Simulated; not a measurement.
The numbers below are computed, except where a source is named.
Ionisation of Lr+, [Rn] 5f14 7s2, to Lr2+, [Rn] 5f14 7s1, under several functionals. Scalar-relativistic Kohn-Sham, spin-unpolarised, spherical densities, finite nucleus; a radial shooting solver on a logarithmic mesh with Libxc functionals.

PBEsol: E(Lr+) (hartree) -37483.2996; Exc (hartree) -573.3485; IE (eV) 14.803; -e(HOMO) (eV) 11.490; <r> HOMO (bohr) 3.169; IE error (eV) +0.263
OLYP: E(Lr+) (hartree) -37503.3138; Exc (hartree) -593.6790; IE (eV) 14.354; -e(HOMO) (eV) 11.044; <r> HOMO (bohr) 3.209; IE error (eV) -0.186
TASK exchange with Perdew-Wang LDA correlation: E(Lr+) (hartree) -37494.2956; Exc (hartree) -577.3955; IE (eV) 14.450; -e(HOMO) (eV) 11.600; <r> HOMO (bohr) 3.220; IE error (eV) -0.090
LDA (Slater exchange, Perdew-Wang correlation): E(Lr+) (hartree) -37474.0293; Exc (hartree) -564.1906; IE (eV) 15.126; -e(HOMO) (eV) 11.742; <r> HOMO (bohr) 3.154; IE error (eV) +0.586
HCTH/407: E(Lr+) (hartree) -37509.7629; Exc (hartree) -600.3985; IE (eV) 14.702; -e(HOMO) (eV) 11.389; <r> HOMO (bohr) 3.204; IE error (eV) +0.162
MS2 meta-GGA: E(Lr+) (hartree) -37491.3669; Exc (hartree) -579.3357; IE (eV) 14.749; -e(HOMO) (eV) 11.485; <r> HOMO (bohr) 3.180; IE error (eV) +0.209
PBE: E(Lr+) (hartree) -37491.8372; Exc (hartree) -581.7887; IE (eV) 14.778; -e(HOMO) (eV) 11.441; <r> HOMO (bohr) 3.182; IE error (eV) +0.238
LDA (Slater exchange, Perdew-Zunger correlation): E(Lr+) (hartree) -37474.0450; Exc (hartree) -564.2068; IE (eV) 15.133; -e(HOMO) (eV) 11.749; <r> HOMO (bohr) 3.153; IE error (eV) +0.593

NIST Atomic Spectra Database: 14.54 eV (theoretical). Closest: TASK exchange with Perdew-Wang LDA correlation. The Delta-SCF values span 0.78 eV, the total energies 35.73 hartree. The highest occupied level is 7s. Spin polarisation and multiplet splitting are left out, so open shells lie too high by an amount that depends on their filling.

Beside tabulated values, note that spin-unpolarised runs miss the spin-polarisation part of the exchange energy of open shells, and scalar-relativistic runs lack spin-orbit coupling.

Cost: 16 timed runs behind this needed 0.28 to 0.32 s of wall time each (median 0.3 s), on one thread (processor not recorded).
